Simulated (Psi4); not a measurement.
Psi4 was given this input:
```
memory 2 GB

molecule mol {
1 1
C    -1.619831   -1.349669    0.287599
Ge    0.036458   -0.261584    0.064994
C     1.928499   -0.859630    0.263586
Cl   -0.239774    1.716982   -0.428055
H    -1.589496   -1.878934    1.241421
H    -1.675737   -2.085214   -0.517536
H    -2.487493   -0.689192    0.247637
H     2.590702   -0.068295   -0.091352
H     2.129092   -1.065275    1.317156
H     2.090406   -1.775304   -0.307328
}

set {
  basis 6-31g*
  reference rks
}

energy('hse06')
print_variables()
```

Q: What does this run give for the total energy, nuclear repulsion energy, number of basis functions?

A: 
| Item | Value |
|---|---|
| total energy | -2615.865229 Ha |
| nuclear repulsion energy | 357.1747 Eh |
| number of basis functions | 96 |

Q: Roughly what does it cost on one core?

A: roughly 26 core-seconds.
